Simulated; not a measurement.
Calculated with an electronic-structure code (gas phase, PBE0-D4/def2-TZVP geometries, no zero-point term in ΔE). CCSD(T)/CBS is the MP2 limit (def2-TZVPP, def2-QZVPP) plus CCSD(T) − MP2 in def2-TZVPP, frozen cores. DFT in def2-TZVPP. B3LYP here is the variant with VWN-RPA as its local correlation; programs differ in this. Each species was taken in one conformer, which may not be the lowest.

Reaction (ligand exchange at the Si–C bond): `N[SiH2]C[SiH](N)Cl` + `CCO` → `CCO[SiH2]N` + `C[SiH](N)Cl`

```json
{"level": "PBE-D4", "ΔE (kcal/mol)": "-19.2", "difference from CCSD(T)/CBS": "3.0"}
{"level": "B2PLYP", "ΔE (kcal/mol)": "-24.6", "difference from CCSD(T)/CBS": "-2.4"}
{"level": "PBE0", "ΔE (kcal/mol)": "-21.6", "difference from CCSD(T)/CBS": "0.6"}
{"level": "B3LYP", "ΔE (kcal/mol)": "-25.5", "difference from CCSD(T)/CBS": "-3.3"}
{"level": "MP2/def2-TZVPP", "ΔE (kcal/mol)": "-22.2", "difference from CCSD(T)/CBS": "0.0"}
{"level": "CCSD/def2-TZVPP", "ΔE (kcal/mol)": "-23.0", "difference from CCSD(T)/CBS": "-0.8"}
{"level": "CCSD(T)/def2-TZVPP", "ΔE (kcal/mol)": "-22.1", "difference from CCSD(T)/CBS": "0.1"}
{"level": "MP2/def2-QZVPP", "ΔE (kcal/mol)": "-22.4", "difference from CCSD(T)/CBS": "-0.2"}
{"level": "SCS-MP2/def2-QZVPP", "ΔE (kcal/mol)": "-23.8", "difference from CCSD(T)/CBS": "-1.6"}
{"level": "CCSD/CBS(def2)", "ΔE (kcal/mol)": "-23.2", "difference from CCSD(T)/CBS": "-1.0"}
{"level": "CCSD(T)/CBS", "ΔE (kcal/mol)": "-22.2", "difference from CCSD(T)/CBS": "0"}
```

Largest T1 diagnostic among the species: 0.011.

In def2-TZVPP, CCSD(T) changes the Hartree–Fock value by +6.6 kcal/mol (the triples alone add +1.0 kcal/mol) and MP2 changes it by +6.5 kcal/mol. The D4 term adds +3.1 kcal/mol with B3LYP and +1.7 kcal/mol with PBE0; it sums over pairs of atoms, weighted by their polarisabilities, and B3LYP, whose exchange is more repulsive, gets the larger term.

CCSD(T)/CBS has its own doubt, a few kJ/mol and more with outer-core shells, so smaller differences from it don't rank the levels.

Wall-clock times of runs on species here (9 to 15 atoms): PBE-D4/def2-TZVPP single point (4 runs), 2.1 to 7.5 s each on 2 to 4 threads, plus one NVIDIA H100 GPU for one of the runs; PBE0-D4/def2-TZVP vibrational analysis (2 runs), 63 to 95 s each on 2 threads, plus one NVIDIA H100 GPU for one of the runs. They ran on AMD EPYC 7R13 or Arm Neoverse V1 (where recorded). Some hosts and some GPUs were shared, so the times are rough. The program was a development build.
